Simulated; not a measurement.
Species: the radon ion Rn+. Configuration: [Xe] 4f14 5d9.5 6s2 6p5.5 (fractional occupations, a model configuration).

Calculated with a radial shooting solver on a logarithmic mesh with Libxc functionals: scalar-relativistic Kohn-Sham, BLYP, spin-unpolarised, spherical densities, point nucleus.

Energy parts (hartree):
total: -23556.5666
kinetic: 27037.7745
electron-nucleus: -59086.3749
Hartree: 8912.2109
exchange-correlation: -420.1771

Orbitals (lengths in bohr, moments of r in powers of bohr; r(max) is where P^2 peaks):
orbital	occ.	eigenvalue (hartree)	r(max)
1s	2	-3626.223	0.009115
2s	2	-660.7100	0.05338
2p	6	-560.0770	0.04490
3s	2	-162.3875	0.1507
3p	6	-133.9477	0.1519
3d	10	-106.7664	0.1239
4s	2	-39.06013	0.3373
4p	6	-29.75304	0.3576
4d	10	-19.55028	0.3621
4f	14	-8.42896	0.3206
5s	2	-7.86584	0.7188
5p	6	-5.14055	0.7996
5d	9.5	-2.12676	0.9318
6s	2	-1.16530	1.623
6p	5.5	-0.60249	1.992

The highest occupied level is 6p at -16.395 eV. Summed over all electrons, <r^2> = 65.96 bohr^2, which gives a Langevin (diamagnetic) susceptibility term of -52.2 x 10^-6 cm^3/mol. The density falls to 0.001 e/bohr^3 at r = 4.28 bohr.

Timing: the run behind this took 0.16 s of wall time on one thread (processor not recorded).
